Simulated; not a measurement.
Consider the redistribution: `[CH3][Ga]([F])[SiH3]` + `N=[CH][SnH3]` → `[CH3][GaH][F]` + `[SiH3]/N=[CH]\[SnH3]`.

Computed with an electronic-structure code on PBE0-D4/def2-TZVP structures; ΔE is electronic, products minus reactants. CCSD(T)/CBS is the MP2 limit (def2-TZVPP, def2-QZVPP) plus CCSD(T) − MP2 in def2-TZVPP, frozen cores. DFT in def2-TZVPP. def2 core potentials past Kr. For Ga, Sn outer-core shells are correlated without core-valence functions, which leaves a few kJ/mol of doubt a bond. Scalar relativity is left out up to krypton. One conformer a species, not always the lowest.

```tsv
species	PBE0 energy (Eh)
`[CH3][Ga]([F])[SiH3]`	-2355.49919
`N=[CH][SnH3]`	-310.02751
`[CH3][GaH][F]`	-2064.91067
`[SiH3]/N=[CH]\[SnH3]`	-600.61712
```

(1) Work out ΔE.

Largest T1 diagnostic among the species: 0.015.

Results:

(1) ΔE = (-2064.91067) + (-600.61712) − (-2355.49919) − (-310.02751) = -0.00109 Eh = -2.9 kJ/mol. CCSD(T)/CBS gives -12.6 kJ/mol.

The D4 term adds −5.7 kJ/mol with B3LYP and −3.0 kJ/mol with PBE0; it sums over pairs of atoms, weighted by their polarisabilities, and B3LYP, whose exchange is more repulsive, gets the larger term.

B3LYP here is the variant with VWN-RPA as its local correlation; programs differ in this.

Wall times of runs on species here (7 to 11 atoms): PBE0-D4/def2-TZVPP single point (4 runs), 1.3 to 3.2 s each; CCSD(T)/def2-TZVPP single point (4 runs), 24 s to 2.8 min each. They ran on 2 to 4 threads of Arm Neoverse V1 or Arm Neoverse V2 (where recorded). Some hosts were shared, and the program was a development build.
